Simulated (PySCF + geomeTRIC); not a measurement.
Computed with PBE0-D3(BJ)/def2-TZVP (PySCF + geomeTRIC). fastk is a local helper that only speeds up exchange builds. No frequencies were computed at this level.

```python
import json, numpy as np
from pyscf import gto, dft
from fastk import lowrank_exchange
atoms = """
C     -2.247543    -0.045207     0.181155
C     -0.796668     0.219725     0.475984
Si     0.555536    -0.265797    -0.529774
C      2.354201     0.105946    -0.086713
H     -2.706749    -0.631662     0.979682
H     -2.807041     0.889410     0.104147
H     -2.369059    -0.589888    -0.751293
H     -0.620572     0.759567     1.397993
H      0.455893    -0.993772    -1.792083
H      2.833649     0.715193    -0.849890
H      2.934250    -0.808443     0.017230
H      2.414105     0.644928     0.853562
"""
def scf(charge, spin, dm0=None):
    mol = gto.M(atom=atoms, basis='def2-tzvp', ecp={}, charge=charge, spin=spin, verbose=3, max_memory=5040)
    mf = dft.KS(mol, xc='pbe0').density_fit(auxbasis="def2-universal-jkfit")
    mf.disp = 'd3bj'
    mf.grids.level = 3
    mf.conv_tol = 1e-8
    mf.max_cycle = 60
    mf.kernel(dm0)
    if not mf.converged:
        mf = mf.newton().run(mf.mo_coeff, mf.mo_occ).undo_soscf()
    return mf
mf = scf(0, 0)
from pyscf.geomopt.geometric_solver import kernel as optimize
path = []
done, mol = optimize(mf, maxsteps=80, assert_convergence=False, callback=lambda env: path.append((env["energy"], bool(env["g_scanner"].converged))))
res = dict(converged=bool(done and path[-1][1]), energy=path[-1][0], path=[e for e, c in path], xyz=mol.atom_coords(unit="Angstrom").tolist(), nao=mol.nao)
json.dump(res, open("result.json", "w"))
```

Output:

```
converged SCF energy = -408.362948311354
Geometry optimization cycle 1
converged SCF energy = -408.362948307915
cycle 1: E = -408.362948308  dE = -408.363  norm(grad) = 0.0462291
Geometry optimization cycle 2
converged SCF energy = -408.365736110374
cycle 2: E = -408.36573611  dE = -0.0027878  norm(grad) = 0.00857124
Geometry optimization cycle 3
converged SCF energy = -408.365817223324
cycle 3: E = -408.365817223  dE = -8.1113e-05  norm(grad) = 0.00432871
Geometry optimization cycle 4
converged SCF energy = -408.365869316166
cycle 4: E = -408.365869316  dE = -5.20928e-05  norm(grad) = 0.00156634
Geometry optimization cycle 5
converged SCF energy = -408.365874078284
cycle 5: E = -408.365874078  dE = -4.76212e-06  norm(grad) = 0.000526168
Geometry optimization cycle 6
converged SCF energy = -408.365875191959
cycle 6: E = -408.365875192  dE = -1.11368e-06  norm(grad) = 0.000260231
Geometry optimization cycle 7
converged SCF energy = -408.365875471348
cycle 7: E = -408.365875471  dE = -2.79389e-07  norm(grad) = 5.13312e-05
Geometry optimization cycle 8
converged SCF energy = -408.365875482725
cycle 8: E = -408.365875483  dE = -1.13766e-08  norm(grad) = 1.40069e-05
<class 'geometric.internal.Distance'> : 11
<class 'geometric.internal.Angle'> : 16
<class 'geometric.internal.OutOfPlane'> : 2
<class 'geometric.internal.Dihedral'> : 16
<class 'geometric.internal.TranslationX'> : 1
<class 'geometric.internal.TranslationY'> : 1
<class 'geometric.internal.TranslationZ'> : 1
<class 'geometric.internal.RotationA'> : 1
<class 'geometric.internal.RotationB'> : 1
<class 'geometric.internal.RotationC'> : 1
Step    0 : Gradient = 1.335e-02/3.238e-02 (rms/max) Energy = -408.3629483079
Step    1 : Displace = 3.289e-02/6.776e-02 (rms/max) Trust = 1.000e-01 (=) Grad = 2.474e-03/5.778e-03 (rms/max) E (change) = -408.3657361104 (-2.788e-03) Quality = 1.025
Step    2 : Displace = 2.264e-02/3.675e-02 (rms/max) Trust = 1.414e-01 (+) Grad = 1.250e-03/2.896e-03 (rms/max) E (change) = -408.3658172233 (-8.111e-05) Quality = 0.648
Step    3 : Displace = 9.080e-03/1.200e-02 (rms/max) Trust = 1.414e-01 (=) Grad = 4.522e-04/1.103e-03 (rms/max) E (change) = -408.3658693162 (-5.209e-05) Quality = 0.896
Step    4 : Displace = 4.323e-03/7.817e-03 (rms/max) Trust = 2.000e-01 (+) Grad = 1.519e-04/3.491e-04 (rms/max) E (change) = -408.3658740783 (-4.762e-06) Quality = 0.952
Step    5 : Displace = 2.215e-03/4.007e-03 (rms/max) Trust = 2.828e-01 (+) Grad = 7.512e-05/1.671e-04 (rms/max) E (change) = -408.3658751920 (-1.114e-06) Quality = 1.251
Step    6 : Displace = 9.931e-04/2.288e-03 (rms/max) Trust = 3.000e-01 (+) Grad = 1.482e-05/3.025e-05 (rms/max) E (change) = -408.3658754713 (-2.794e-07) Quality = 1.010
Step    7 : Displace = 1.383e-04/2.201e-04 (rms/max) Trust = 3.000e-01 (=) Grad = 4.043e-06/6.707e-06 (rms/max) E (change) = -408.3658754827 (-1.138e-08) Quality = 0.817
Converged! =D
```

Cost: very roughly 2.4 core-minutes.
